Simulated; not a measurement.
Trial structure: [C3H9Ge]+, multiplicity 3.

```xyz
13

C     -0.4323     1.4656    -0.1668
C     -0.1877     0.0866    -0.0003
C     -1.2592    -0.8511     0.0790
Ge     1.7165    -0.6195     0.0449
H     -1.3987     1.7105    -0.5989
H     -0.3561     1.9141     0.8434
H      0.3857     1.9805    -0.7708
H     -2.2826    -0.4337    -0.0233
H     -1.0986    -1.7027    -0.5408
H     -1.2433    -1.3724     1.0878
H      1.6535    -1.9332     0.6925
H      2.0131    -0.6836    -1.3979
H      2.4899     0.4389     0.7513
```
Charge +1, spin multiplicity 3.

The numbers are results of B3LYP (VWN5)/def2-TZVP, unrestricted as run, not measurements.

After 43 energy evaluations the energy has fallen by 23.2 kcal/mol and the intended bonds are there. The end point (Cs): minimum.

Final geometry:
Bond lengths (Å): C1–C2 1.463, C1–H5 1.104, C1–H6 1.098, C1–H7 1.093, C2–C3 1.464, C2–Ge4 2.266, C3–H8 1.104, C3–H9 1.093, C3–H10 1.098, Ge4–H11 1.526, Ge4–H12 1.526, Ge4–H13 1.528; angles (°): C2–C1–H5 105.9, C2–C1–H6 113.7, C2–C1–H7 113.6, H5–C1–H6 107.9, H5–C1–H7 106.2, H6–C1–H7 109.1, C1–C2–C3 136.7, C1–C2–Ge4 107.3, C3–C2–Ge4 107.3, C2–C3–H8 105.9, C2–C3–H9 113.6, C2–C3–H10 113.7, H8–C3–H9 106.2, H8–C3–H10 107.9, H9–C3–H10 109.1, C2–Ge4–H11 99.0, C2–Ge4–H12 99.0, C2–Ge4–H13 100.7, H11–Ge4–H12 117.5, H11–Ge4–H13 117.2, H12–Ge4–H13 117.2.

At this level the state lies 51.7 kcal/mol above the end found at multiplicity 1. At the end point <S²> = 2.01. Bonds are judged by distance (1.2 times the sum of covalent radii, 1.32 for bridging hydrogen, 1.5 where pieces are held stiffly; atoms across a flat four-ring of two O, N, S or halogen bridges, and doubly bridged s-block atoms, are not joined).

The first relaxation and Hessian took about 22 core-minutes (a rough figure).
